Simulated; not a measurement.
`CC#[C][SnH3]` + `O[SiH2][SiH3]` → `[SiH3][SiH2][O][SnH3]` + `C#CC`  (ligand exchange at the Sn–C bond)

Computed with an electronic-structure code on PBE0-D4/def2-TZVP structures; ΔE is electronic, products minus reactants. CCSD(T)/CBS is the MP2 limit (def2-TZVPP, def2-QZVPP) plus CCSD(T) − MP2 in def2-TZVPP, frozen cores. This one scheme is used for every species. Functionals use def2-TZVPP. B3LYP here is the variant with VWN-RPA as its local correlation; programs differ in this. Elements past krypton have def2 core potentials. For Sn outer-core shells are correlated without core-valence functions, which leaves a few kJ/mol of doubt a bond. Each species was taken in one conformer, which may not be the lowest.

```
             level  ΔE (kJ/mol)  difference from CCSD(T)/CBS
            PBE-D4        -15.1                          6.3
         r2SCAN-D4        -19.1                          2.3
           PBE0-D4        -13.9                          7.5
          B3LYP-D4        -24.2                         -2.8
           ωB97X-V        -20.1                          1.3
           ωB97M-V        -18.0                          3.4
            B2PLYP        -19.2                          2.2
               PBE        -12.9                          8.5
            r2SCAN        -18.4                          3.0
              PBE0        -11.9                          9.5
             B3LYP        -20.7                          0.7
     HF/def2-TZVPP        -24.1                         -2.7
    MP2/def2-TZVPP        -11.1                         10.3
SCS-MP2/def2-TZVPP        -15.0                          6.4
   CCSD/def2-TZVPP        -14.3                          7.1
CCSD(T)/def2-TZVPP        -13.1                          8.3
     HF/def2-QZVPP        -26.7                         -5.3
    MP2/def2-QZVPP        -16.7                          4.7
SCS-MP2/def2-QZVPP        -20.2                          1.2
      HF/CBS(def2)        -27.0                         -5.6
     MP2/CBS(def2)        -19.4                          2.0
    CCSD/CBS(def2)        -22.7                         -1.3
       CCSD(T)/CBS        -21.4                            0
```

Largest T1 diagnostic among the species: 0.014.

The D4 term adds −3.5 kJ/mol with B3LYP and −2.0 kJ/mol with PBE0; it sums over pairs of atoms, weighted by their polarisabilities, and B3LYP, whose exchange is more repulsive, gets the larger term. In def2-TZVPP, CCSD(T) changes the Hartree–Fock value by +11.0 kJ/mol (the triples alone add +1.2 kJ/mol) and MP2 changes it by +13.1 kJ/mol.

CCSD(T)/CBS has its own doubt, a few kJ/mol and more with outer-core shells, so smaller differences from it don't rank the levels.

Wall times of runs on species here (7 to 12 atoms): PBE-D4/def2-TZVPP single point (4 runs), 0.7 to 3 s each on 2 to 4 threads; B3LYP-D4/def2-TZVPP single point (4 runs), 0.95 to 7 s each on 2 to 4 threads; B97M-V/def2-TZVPP single point (2 runs), 2.2 to 7.5 s each on 2 to 4 threads; wB97M-V/def2-TZVPP single point (4 runs), 2.6 to 16 s each on 2 to 4 threads; PBE0-D4/def2-TZVP relaxation (4 runs), 4.9 to 33 s each on 2 to 4 threads; CCSD(T)/def2-TZVPP single point (4 runs), 2.4 s to 5.3 min each on 2 to 4 threads, plus one NVIDIA H100 GPU for one of the runs. They ran on AMD EPYC 7R13 or Arm Neoverse V1. The hosts and some GPUs were shared, so the times are rough. The program was a development build.
